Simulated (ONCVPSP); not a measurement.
**Before and after: ONCV potential for Pu (Z = 94)**

| Item | Value |
| --- | --- |
| Element | plutonium |
| Generator | ONCVPSP 4.0.1 |
| Type | optimised norm-conserving Vanderbilt (ONCV) |
| Functional | PW91 |
| Relativity | scalar-relativistic |
| Frozen core | [Xe] 4f14 5d10 |
| Valence charge | 16 |
| Reference configuration | 5f6 6s2 6p6 7s1.75 7p0.25 |
| Partial waves | 6s+7s: rc 2.40 bohr, ncon 3, nbas 7, qcut 5.8 1/bohr, 3 projectors, debl 2.1 Ha; 6p+7p: rc 2.35 bohr, ncon 5, nbas 9, qcut 6 1/bohr, 2 projectors; d scattering state at 0.25 Ha: rc 2.55 bohr, ncon 4, nbas 8, qcut 3.7 1/bohr, 2 projectors, debl 0.7 Ha; 5f: rc 1.55 bohr, ncon 3, nbas 7, qcut 10.7 1/bohr, 3 projectors, debl 0.9 Ha |
| Local potential | polynomial inside 1.35 bohr (lpopt 4, dvloc0 4 Ha) |
| Core correction | Teter function, fcfact 2.5, rcfact 1.65 |

In the d channel the program set the typed energies aside and used 0.050, 0.750 Ha.

All-electron outer shells of the reference configuration (PW91, scalar-relativistic, ld1.x):

```csv
shell,level (eV),outermost node (bohr),outermost maximum (bohr)
5d,-106.41,0.41,0.76
6s,-49.49,0.75,1.29
6p,-22.84,0.85,1.56
7s,-4.16,1.69,3.47
5f,-2.41,0.42,0.99
7p,-1.19,2.18,5.11
```

Change: f: rc 1.86.

Cutoffs: the cutoffs (Ha) at which the residual kinetic energy of the hardest occupied pseudo-wave falls to 1 and 0.1 mHa per electron; they do not see the model core or the augmentation charge, which bear on the density cutoff. Errors are all-electron minus pseudo energies relative to the spin-unpolarised reference configuration.

Question: How do hardness, ghosts and transferability respond?

Answer: The potential gets softer (44 Ha and 49 Ha → 39 Ha and 45 Ha); the errors of the 4 common tests hardly move; neither file shows a bound ghost. A larger radius leaves more room for a smooth pseudo-wave, so fewer plane waves are needed.

| quantity | base | changed |
| --- | --- | --- |
| cutoff, loose | 44 Ha | 39 Ha |
| cutoff, tight | 49 Ha | 45 Ha |
| loose cutoff by channel | s 10 Ha, p 13 Ha, f 44 Ha | s 10 Ha, p 13 Ha, f 39 Ha |
| bound ghosts | none | none |
| GHOST(+) flags under 300 eV | s at 179.2 eV | s at 179.2 eV |
| error for 5f6 6s2 6p6 7s2 7p0, meV [ΔE -0.73 eV] | +0.6 | +0.6 |
| error for 5f6 6s2 6p6 7s1 7p0, meV [ΔE 5.64 eV] | -4.1 | -4.0 |
| error for 5f6 6s2 6p6 7s0 7p0, meV [ΔE 17.40 eV] | -15 | -15 |
| error for 5f6 6s2 6p6 6d1 7s1 7p0, meV [ΔE 1.82 eV] | -11 | -11 |
| s: phases at 2.44 bohr within 0.05 rad from the reference energy up to (Ha; the scan ends near 5) | to the end of the scan | to the end of the scan |
| p: phases at 2.38 bohr within 0.05 rad from the reference energy up to (Ha; the scan ends near 5) | to the end of the scan | to the end of the scan |
| d: phases at 2.59 bohr within 0.05 rad from the reference energy up to (Ha; the scan ends near 5) | 2.3 | 2.3 |
| rms error of d²Exc/dni dnj with the model core, mHa | 1.49 | 1.49 |

The phases are scanned on a grid, which can step over a narrow ghost, so a range of agreement may be shorter than given.

Run times: of two timed runs behind this, the shorter took 9.1 s of wall time and the longer 9.2 s, on one thread (processor not recorded).
